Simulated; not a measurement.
All-electron atom: the neon ion Ne3+ in [He] 2s2 2p3.

Calculated with a radial shooting solver on a logarithmic mesh with Libxc functionals: Dirac Kohn-Sham, exchange-only B88, spin-unpolarised, spherical densities, point nucleus; open shells fill j = l - 1/2 first.

Energy parts (eV):
| part | energy |
|---|---|
| total | -3373.352 |
| kinetic | 3381.772 |
| electron-nucleus | -7658.105 |
| Hartree | 1179.936 |
| exchange | -276.955 |

Orbitals (lengths in bohr, moments of r in powers of bohr):
\begin{tabular}{lrrr}
orbital & occ. & eigenvalue (eV) & <1/r> \\ \hline
1s1/2 & 2 & -914.1360 & 9.636 \\
2s1/2 & 2 & -102.0831 & 1.833 \\
2p1/2 & 2 & -79.5217 & 1.736 \\
2p3/2 & 1 & -79.3664 & 1.732 \\
\end{tabular}

The highest occupied level is 2p3/2 at -79.366 eV. For comparison, the ionisation energy in NIST's Atomic Spectra Database is 97.190 eV (semi-empirical). In exact Kohn-Sham theory the highest level is minus the ionisation energy, but local and semilocal functionals leave it too shallow, through self-interaction and a potential that decays too fast; potentials with the right tail come closer. The density falls to 0.001 e/bohr^3 at r = 2.18 bohr.

Beside tabulated values, note that spin-unpolarised runs miss the spin-polarisation part of the exchange energy of open shells.

Run time: the run behind this took 0.07 s of wall time on one thread (processor not recorded).
